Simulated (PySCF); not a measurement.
# Levels of Cf⁸⁷⁺ from EOM-EA-GCCSD

Reference: closed-shell Cf⁸⁸⁺, [Ne]; one electron is added. Calculated with PySCF 2.14, two-component X2C-1e with screened spin-orbit coupling, an uncontracted even-tempered set (16 s from 22 bohr⁻², ratio 2.6; 14 p from 29 bohr⁻², ratio 2.6; 6 d from 29 bohr⁻², ratio 2.8; 3 f from 590 bohr⁻², ratio 2.8); frozen 1s2; the 48 highest virtual spinors dropped; of the others 52 kept and the rest restored at second order. No Breit or QED terms. Binding energies in eV.

```json
{"level": "3s1/2", "Koopmans": "14297.0", "second order": "14298.1", "EOM-CCSD": "14298.1"}
{"level": "3p1/2", "Koopmans": "14040.7", "second order": "14042.0", "EOM-CCSD": "14042.0"}
{"level": "3p3/2", "Koopmans": "12544.9", "second order": "12545.9", "EOM-CCSD": "12545.9"}
{"level": "3d3/2", "Koopmans": "12272.8", "second order": "12273.7", "EOM-CCSD": "12273.7"}
{"level": "3d5/2", "Koopmans": "11965.5", "second order": "11966.2", "EOM-CCSD": "11966.2"}
```

Electric-dipole lines between these computed levels:

```
lower  upper  ΔE (eV)  vacuum wavelength (nm)
3s1/2  3p1/2   256.17                   4.840
3s1/2  3p3/2   1752.3                  0.7076
3p1/2  3d3/2   1768.3                  0.7012
3p3/2  3d3/2   272.18                   4.555
3p3/2  3d5/2   579.70                   2.139
```

For comparison, the ionisation energy of Cf⁸⁷⁺ is 14280 ± 250 eV (theoretical estimate listed by NIST; NIST Atomic Spectra Database, ionization energies).

Only part of the computed levels is shown.
